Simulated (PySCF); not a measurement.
Geometry (Å), atoms numbered from 1 in this order:
```xyz
26

W    -0.052   -0.049   -1.651
C     0.016    0.022    0.615
N    -0.770    0.746    1.460
C    -1.832    1.642    1.058
C    -0.440    0.524    2.780
C     0.583   -0.365    2.777
N     0.847   -0.655    1.456
C     1.885   -1.576    1.049
H    -2.622    1.097    0.527
H    -2.261    2.102    1.956
H    -1.446    2.435    0.406
H    -0.957    1.011    3.602
H     1.142   -0.807    3.596
H     2.623   -1.074    0.411
H     2.391   -1.953    1.946
H     1.461   -2.425    0.499
C    -0.113   -0.119   -3.675
O    -0.146   -0.159   -4.825
C     1.994    0.105   -1.785
O     3.133    0.191   -1.905
C    -2.103   -0.199   -1.652
O    -3.248   -0.280   -1.699
C    -0.177    1.999   -1.776
O    -0.250    3.141   -1.885
C     0.067   -2.102   -1.640
O     0.132   -3.248   -1.675
```

Geometry: PBE0-D3(BJ)/def2-SVP; GIAO absolute shieldings from PySCF 2.14, gas phase, scalar relativity only through the core potential, averaged over equivalent atoms.

At PBE0/pcSseg-1 (def2-TZVP on W) (369 basis functions):
```json
{"atoms": "C17", "σ (ppm)": "-35.4"}
{"atoms": "C19/C21/C23/C25", "σ (ppm)": "-32.7"}
{"atoms": "C2", "σ (ppm)": "-15.7"}
{"atoms": "C5/C6", "σ (ppm)": "58.3"}
{"atoms": "C4/C8", "σ (ppm)": "143.9"}
{"atoms": "N3/N7", "σ (ppm)": "50.7"}
{"atoms": "H12/H13", "σ (ppm)": "24.57"}
{"atoms": "H9/H10/H11/H14/H15/H16", "σ (ppm)": "27.46"}
{"atoms": "O18", "σ (ppm)": "-82.9"}
{"atoms": "O20/O22/O24/O26", "σ (ppm)": "-75.2"}
```

Problem. Predict the values at KT2/pcSseg-1 (def2-TZVP on W) on the same geometry.

Solution. 
```csv
atoms,σ at KT2/pcSseg-1 (def2-TZVP on W),change
C17,-14.2,+21.2
C19/C21/C23/C25,-10.8,+21.9
C2,2.6,+18.3
C5/C6,66.3,+8.0
C4/C8,141.8,-2.1
N3/N7,57.3,+6.6
H12/H13,24.59,+0.02
H9/H10/H11/H14/H15/H16,27.35,-0.11
O18,-68.5,+14.4
O20/O22/O24/O26,-57.6,+17.6
```

The largest change is at C19/C21/C23/C25 (carbon bonded to O, W). Cost: 369 basis functions. The order of the carbon signals is the same at both levels.

W is described by an effective core potential, so it has no shielding of its own here; spin–orbit effects on the atoms bonded to it, which can be large, are absent, and the values of these neighbours are rough.

Wall times with 26 atoms in the input: KT2/pcSseg-1 W:def2-TZVP NMR shielding, 93 s; PBE0/pcSseg-1 W:def2-TZVP NMR shielding, 1.9 min. They ran on 2 threads of Intel Xeon 6975P-C. Each time covers all that its run computed. The hosts were shared with other jobs, which can slow a run.
